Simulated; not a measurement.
Q: Charge is removed step by step from the 6p3/2 level of Ac, starting from [Hg] 6p(1/2: 2, 3/2: 4) 6d1 7s2. Calculated with a radial shooting solver on a logarithmic mesh with Libxc functionals: Dirac Kohn-Sham, PBE, spin-unpolarised, spherical densities, finite nucleus; open shells fill j = l - 1/2 first; Fermi nuclear charge, rms radius 5.6697 fm. At the starting occupation the eigenvalue is -18.262 eV. Estimate the energy to remove one whole electron from this level, the eigenvalue at the end, and how far E(n) bends from a straight line.

A: Delta-SCF 22.378 eV; final eigenvalue -26.724 eV; the deviation from the straight line is -1.060 eV at 0.5 electron removed, the largest on the grid computed. Slater's transition state (half an electron removed) gives 22.321 eV. Integrating minus the eigenvalue over the occupation (Janak's theorem) gives 22.378 eV. The mean slope of the eigenvalue, de/dn, is 8.46 eV per electron.

Time and hardware: 5 timed runs behind this took 0.2 to 0.21 s of wall time each (median 0.21 s), on one thread (processor not recorded).
